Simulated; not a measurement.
Task: Valence configurations of the astatine ion At3+. Calculated with a radial shooting solver on a logarithmic mesh with Libxc functionals: scalar-relativistic Kohn-Sham, SCAN, spin-polarised, spherical densities, finite nucleus; open shells are filled with parallel spins first (spin-orbit coupling, left out, can overturn this in heavy ions); meta-GGA in the generalised Kohn-Sham scheme; Fermi nuclear charge, rms radius 5.5391 fm. Order these by energy: [Xe] 4f14 5d8 6p6; [Xe] 4f13.5 5d10 6s2 6p2.5; [Xe] 4f14 5d10 6p4; [Xe] 4f14 5d9 6s2 6p3; [Xe] 4f13 5d10 6s2 6p3; [Xe] 4f14 5d10 6s1 6p3; [Xe] 4f13 5d10 6s1 6p4; [Xe] 4f14 5d9 6s1 6p4; [Hg] 6p2; [Xe] 4f14 5d8 6s2 6p4.

Result: From the lowest, in eV above it: [Hg] 6p2 0.000; [Xe] 4f14 5d10 6s1 6p3 11.621; [Xe] 4f14 5d10 6p4 31.074; [Xe] 4f14 5d9 6s2 6p3 37.743; [Xe] 4f14 5d9 6s1 6p4 53.983; [Xe] 4f14 5d8 6s2 6p4 81.172; [Xe] 4f13.5 5d10 6s2 6p2.5 98.940; [Xe] 4f14 5d8 6p6 116.81; [Xe] 4f13 5d10 6s2 6p3 202.61; [Xe] 4f13 5d10 6s1 6p4 219.05. NIST lists [Hg] 6p2 as the ground configuration; this level of theory agrees among the configurations tried. The energies are those of spherical high-spin densities, not of single terms.

Time and hardware: 10 timed runs behind this needed 0.41 to 0.5 s of wall time each (median 0.47 s), on one thread (processor not recorded).
